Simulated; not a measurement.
A single point on CH₄BFO₂ (`OB(O)CF`).

```yaml
crystal:
  periodic: [false, false, false]
  atoms:
    - {symbol: O, position_ang: [-0.009296, 1.282032, -0.884788]}
    - {symbol: B, position_ang: [0.259684, 0.130005, -0.217900]}
    - {symbol: O, position_ang: [1.425799, -0.577168, -0.298605]}
    - {symbol: C, position_ang: [-0.837403, -0.480252, 0.742139]}
    - {symbol: F, position_ang: [-2.000957, 0.268408, 0.787676]}
    - {symbol: H, position_ang: [0.690107, 1.609881, -1.454337]}
    - {symbol: H, position_ang: [2.099835, -0.216391, -0.878162]}
    - {symbol: H, position_ang: [-1.095895, -1.497947, 0.424417]}
    - {symbol: H, position_ang: [-0.443275, -0.564868, 1.762459]}
basis:
  gaussian: {orbitals: def2-TZVPP}
hamiltonian: {xc: pbe}
correlation: {method: rpa}
```

```sh
$ dft run in.yaml --threads 2 --pin off --events-out ev --progress --plain --max-ram 4352MiB
```

Output, abridged:

```
Functional definition: PBE
1319 factors; integrals over basis functions are off by at most 1.1e-3 eV
mean field evaluation 1: about -8574.1209 eV, gradient 8.5e1 eV
mean field evaluation 2: about -8574.1143 eV, gradient 8.5e1 eV
mean field evaluation 4: about -8585.9348 eV, gradient 1.6e1 eV
mean field evaluation 8: about -8586.4282 eV, gradient 2.0e-1 eV
mean field evaluation 16: about -8586.4275 eV, gradient 2.4e-5 eV
mean field -8586.42747300 eV, -315.5453895432 hartree, gradient 6.4e-6 eV, S^2 0.000000; 0 other end points of the search recorded, 0 dependent functions left out
5 core orbitals not correlated: weight in the atoms' cores, before any rotation towards them, 1.000 or more for the frozen orbitals, at most 0.000 for the correlated occupied ones
reference -8550.82766924 eV, -314.2371208854 hartree; 15, 15 occupied and 191, 191 virtual orbitals, 1319 factors
Total energy: -8592.60861075 eV, -315.7725421657 hartree
```

Hardware: 2 threads of an Arm Neoverse V1 on a shared host. Wall time 7 s, peak host memory 0.41 GiB.
